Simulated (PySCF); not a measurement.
Species: C6H5FNO (doublet state).
Numbering: `[N:1]#[C:2][C@@H:3]1[CH:4][C@@H:5]([F:6])[O:7][CH:8]=[CH:9]1` (hydrogens: H10 on C3; H11 on C4; H12 on C5; H13 on C8; H14 on C9)

Theory: UKS B3LYP, pcH-1 on C F H N O, non-relativistic, mean-field spin-orbit, GIAO in PySCF 2.14.0. Geometry: GFN2-xTB, one conformer, isolated molecule. The geometry wasn't refined by DFT: couplings that depend on bond lengths, twists or pyramidal angles can differ widely from those at the functional's own minimum. The SCF solution wasn't tested for stability.

Task: Give the principal g shifts and their parts.

Result: 
```csv
Δg (ppm),1,2,3
relativistic mass correction,-171,-171,-171
gauge correction,62,15,29
orbital Zeeman/spin–orbit,-62,84,576
total,-171,-71,434
```

So g = 2.00215, 2.00225, 2.00275 and g_iso = 2.00238; the tensor is rhombic: the two nearest values differ by 16 % of g3 − g1. Axes: g3 points within 15° of the C4–C5 bond.

Task: At 33.975 GHz, how far is the centre of the isotropic spectrum from where a free electron (g = 2.002319) resonates?

Result: B = hν/(g μB) with μB/h = 13.99624 MHz/mT gives 1212.31 mT for the free electron and 1212.27 mT at g_iso, 0.04 mT lower.

Task: Average each term over the three axes. Which is largest in size?

Result: The orbital-Zeeman/spin–orbit term 199, the mass correction -171 and the gauge correction 36 ppm, for a total of 64 ppm. The orbital-Zeeman/spin–orbit term is the largest in size. The mass correction is the same along every axis, so the anisotropy comes from the other two: their spans along these axes are 47 (gauge) and 638 ppm (orbital Zeeman/spin–orbit).

Task: What effective moment and Curie constant follow for a powder?

Result: With the mean of g² = 4.0095 and S(S+1) = 0.75: μ_eff = √(⟨g²⟩S(S+1)) = 1.734 μB and χT = 0.12505·⟨g²⟩·S(S+1) = 0.376 cm³ K/mol (cgs; spin-Hamiltonian part alone).

Task: In a frozen sample, at which fields do the three g values resonate at 9.5, 34, 94 and 263 GHz (hyperfine left aside), and which band first spreads them over more than twice a line width of 0.3 mT?

Result: 
| band | GHz | B(g3) mT | B(g2) mT | B(g1) mT | spread mT |
| --- | --- | --- | --- | --- | --- |
| X | 9.5 | 338.91 | 339.00 | 339.01 | 0.10 |
| Q | 34.0 | 1212.94 | 1213.25 | 1213.31 | 0.37 |
| W | 94.0 | 3353.43 | 3354.27 | 3354.44 | 1.01 |
| J | 263.0 | 9382.46 | 9384.83 | 9385.30 | 2.84 |

The spread grows in proportion to the frequency. W band is the first where it exceeds 0.6 mT.

Largest spin populations (Mulliken): C4 (+1.01), C3 (-0.08) and H10 (+0.06). No atom but C4 exceeds +0.15. The angles at C4 add up to 359.7°, so it is planar; its axial dipolar tensor and the negative coupling of its proton fit spin in a p orbital normal to that plane.

The HOMO–LUMO gaps are 6.51 eV among the α and 4.20 eV among the β orbitals.

Run time: the PySCF run behind this (14 atoms in its input) took 61 s on one thread of Arm Neoverse V2, with a peak memory of 0.97 GiB. The host was shared, so the time is rough.
